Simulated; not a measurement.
Stretching the O4–H5 bond in GaH5O2 (SMILES O.[OH][GaH2]) (multiplicity 1 held, fragments rigid). Energies count from the point at 0.961 Å.
Geometry at that point (charge 0, multiplicity 1):
```xyz
8

Ga     0.46839    -0.26021    -0.16402
H      0.85843    -1.55716     0.62069
H      1.42237     0.76880    -0.85817
O     -1.26455    -0.20658    -0.81974
H     -1.73154    -1.04570    -0.78509
O     -0.44062     1.07213     1.32455
H     -1.26637     0.98198     0.80446
H     -0.16173     1.99418     1.26411
```

Restricted levels (R-, RO-) in cc, def2 and unpolarised 6-31G sets keep to the state of the molecule at rest. U- levels take the lowest unrestricted solution at each point, which mixes spins at long bonds. Active spaces are followed from a long bond inwards. Curves can end on different states.

Cores are frozen in the correlated methods. Filled d and f shells under p-block atoms count as core.

Run with an electronic-structure code. Values without a source in brackets are computed.

Energies in kJ/mol.

| R (Å) | U-HF/cc-pVDZ | R-MP2/cc-pVDZ | R-SCS-MP2/cc-pVDZ | R-CCSD/cc-pVDZ | FIC-MRCISD+Q on CASSCF(4,3)/cc-pVDZ |
|---|---|---|---|---|---|
| 0.769 | 141 | 162 | 162 | 160 | 160 |
| 0.865 | 23 | 33 | 33 | 32 | 32 |
| 0.961 | 0 | 0 | 0 | 0 | 0 |
| 1.057 | 27 | 17 | 17 | 18 | 17 |
| 1.153 | 80 | 60 | 59 | 60 | 60 |
| 1.297 | 178 | 143 | 141 | 142 | 140 |
| 1.441 | 267 | 229 | 226 | 226 | 221 |
| 1.682 | 328 | 358 | 350 | 344 | 331 |
| 1.922 | 345 | 457 | 444 | 427 | 403 |
| 2.210 | 350 | 538 | … | 486 | 447 |
| 2.595 | 350 | 591 | 560 | 523 | 468 |
| 3.075 | 350 | 592 | … | 538 | 474 |

Complete the blanks.


- 3.075, R-SCS-MP2/cc-pVDZ: 545
- 2.210, R-SCS-MP2/cc-pVDZ: 518

Doubts at one or more of the structures used: a spin-contaminated determinant (U-HF/cc-pVDZ); a restricted determinant that unrestricted orbitals would lower (R-MP2/cc-pVDZ, R-SCS-MP2/cc-pVDZ, R-CCSD/cc-pVDZ); other coupled-cluster roots lie near (R-CCSD/cc-pVDZ); active orbitals that take no part (FIC-MRCISD+Q on CASSCF(4,3)/cc-pVDZ).
